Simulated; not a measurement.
Breaking the O5–H6 bond in H5InO (SMILES O.[InH3]) (multiplicity 1 held, fragments rigid). Energies count from the point at 0.965 Å.
Geometry at that point (charge 0, multiplicity 1):
```xyz
7

In    -0.36095     0.17310    -0.05440
H     -0.82083     0.51181     1.57892
H      0.36857     1.41742    -1.02914
H     -0.94567    -1.26457    -0.84299
O      1.83589    -0.87356     0.37552
H      2.53847    -0.38574    -0.07071
H      1.85904    -1.77227     0.02553
```

R- and RO- levels are restricted; in cc, def2 and unpolarised 6-31G sets they are followed outwards from rest. U- levels take the lowest unrestricted solution at each point, which mixes spins at long bonds. Active spaces are followed from a long bond inwards. Levels need not reach the same state.

Cores are frozen in the correlated methods. Filled d and f shells under p-block atoms count as core.

Run with an electronic-structure code (Gaussian orbitals). Values without a source in brackets are computed. In def2 rows elements past Kr take small-core potentials, without spin–orbit coupling.

Energies in kJ/mol.

| R (Å) | R-HF/def2-SVP | R-SCS-MP2/def2-SVP | U-CCSD/def2-SVP | SC-NEVPT2 on CASSCF(4,3)/def2-SVP | FIC-NEVPT4(SD) on CASSCF(4,3)/def2-SVP | FIC-MRCISD+Q on CASSCF(4,3)/def2-SVP |
|---|---|---|---|---|---|---|
| 0.772 | 139 | 158 | 157 | 165 | 157 | 156 |
| 0.868 | 22 | 31 | 30 | 38 | 30 | 30 |
| 0.965 | 0 | 0 | 0 | 0 | 0 | 0 |
| 1.061 | 28 | 19 | 20 | 15 | 19 | 19 |
| 1.158 | 82 | 63 | 64 | 57 | 62 | 63 |
| 1.302 | 182 | 148 | 149 | 140 | 146 | 147 |
| 1.447 | 285 | 236 | 236 | 227 | 231 | 231 |
| 1.688 | 444 | 364 | 364 | 350 | 349 | 349 |
| 1.929 | 577 | 461 | 451 | 434 | 429 | 428 |
| 2.219 | 705 | 537 | 495 | 488 | 480 | 478 |
| 2.605 | 830 | 579 | 504 | 513 | 502 | 500 |
| 3.087 | 935 | 564 | 505 | 519 | 507 | 505 |

Doubts at one or more of the structures used: a restricted determinant that unrestricted orbitals would lower (R-HF/def2-SVP, R-SCS-MP2/def2-SVP); a spin-contaminated determinant (U-CCSD/def2-SVP); T1 above 0.05 (U-CCSD/def2-SVP); the program's own flag: other amplitudes (U-CCSD/def2-SVP); active orbitals that take no part (SC-NEVPT2 on CASSCF(4,3)/def2-SVP, FIC-NEVPT4(SD) on CASSCF(4,3)/def2-SVP, FIC-MRCISD+Q on CASSCF(4,3)/def2-SVP).

The program is a first-principles code.
